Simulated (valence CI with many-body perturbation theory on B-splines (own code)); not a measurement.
Rg80+: one-electron terms

Level of theory: configuration interaction combined with many-body perturbation theory (CI+MBPT): three valence electrons over a frozen Dirac-Fock core [Ar] 3d10, a basis of 11 s, 11 p, 9 d, 7 f, 5 g, 2 h, 1 i functions for each j, with the one-electron correlation potential Σ1 (screened to all orders), the two-electron term Σ2, the three-electron term Σ3, Breit, model QED; selected single and double excitations, second order for the rest (own B-spline code, finite nucleus).

The last digits are not significant, and no measured levels were compared; by estimate large intervals hold to a few tenths of a per cent, small ones and those within an open d or f shell to about a per cent. The start configuration was taken from a lighter ion of the sequence.

These are the spectroscopic orbitals of the CI (the correlating ones are not listed), shaped by the core and the other valence electrons. h is the expectation value of the core's Dirac-Fock operator, without the valence repulsion; Σ1 is computed up to l = 3 at one energy for each symmetry, that of its lowest orbital but kept below the first core excitation, so for empty shells it is not the orbital's own correlation shift; Breit and QED include the response of the core.

```tsv
Orbital	h (hartree)	Σ1 (cm⁻¹)	Breit (cm⁻¹)	QED (cm⁻¹)	⟨r⟩ (bohr)
4s1/2	-293.43	-19944	89928	63946	0.2132
5s1/2	-176.02	-7229	39988	29706	0.3563
6s1/2	-117.22	-3530	20861	16018	0.5371
7s1/2	-83.609	-2018	12415	9625	0.7545
4p1/2	-285.91	-22551	140282	15387	0.2072
5p1/2	-172.33	-8224	63182	7140	0.3529
6p1/2	-115.17	-4066	32803	3892	0.5353
7p1/2	-82.358	-2339	19658	2350	0.7547
4p3/2	-251.43	-15236	58681	15262	0.2379
5p3/2	-155.88	-6314	27726	7386	0.3919
6p3/2	-106.06	-3298	18175	4135	0.5827
7p3/2	-76.795	-1957	11126	2545	0.8105
4d3/2	-240.94	-19237	55694	-1038	0.2241
5d3/2	-150.78	-7673	26699	-349	0.3814
6d3/2	-103.2	-3958	14884	-153	0.5753
4d5/2	-234.66	-16751	36299	1565	0.2314
5d5/2	-147.66	-6639	16646	900	0.3905
6d5/2	-101.43	-3424	9380	547	0.5862
4f5/2	-224.12	-17729	27351	-1946	0.2043
5f5/2	-142.9	-5912	11596	-928	0.3669
4f7/2	-222.07	-15821	13803	-527	0.2076
5f7/2	-141.78	-5331	5946	-207	0.3709
5g7/2	-139.13		1777	-294	0.3312
5g9/2	-138.61		437	51.9	0.3333
```

Among the shells of the start configuration 4s2 4p1, Σ1 is largest in size for 4p1/2, where it is 0.036 % of h.

Lowest root of each symmetry, sizes in configuration state functions:

```tsv
J	Parity	Roots	Reference	Variational	Second order	Change by selected CI (cm⁻¹)	Change by second order (cm⁻¹)
1/2	even	8	45	7644	5943	-7968	0
3/2	even	12	76	13183	7697	-5656	-1
5/2	even	13	84	16809	8928	-6379	-1
7/2	even	7	68	15414	10630	-8380	-3
9/2	even	3	49	11269	16761	-9092	-3
11/2	even	1	23	5193	7785	-5339	-3
1/2	odd	7	42	6518	5368	-8021	0
3/2	odd	11	70	11277	9625	-6921	0
5/2	odd	11	74	13502	12196	-7727	-1
7/2	odd	7	64	13312	17464	-7615	-1
9/2	odd	2	42	9080	13877	-4278	-4
```

Timing: the run behind this needed 2 min on one thread of Arm Neoverse V1. The host was shared, so the time is rough.
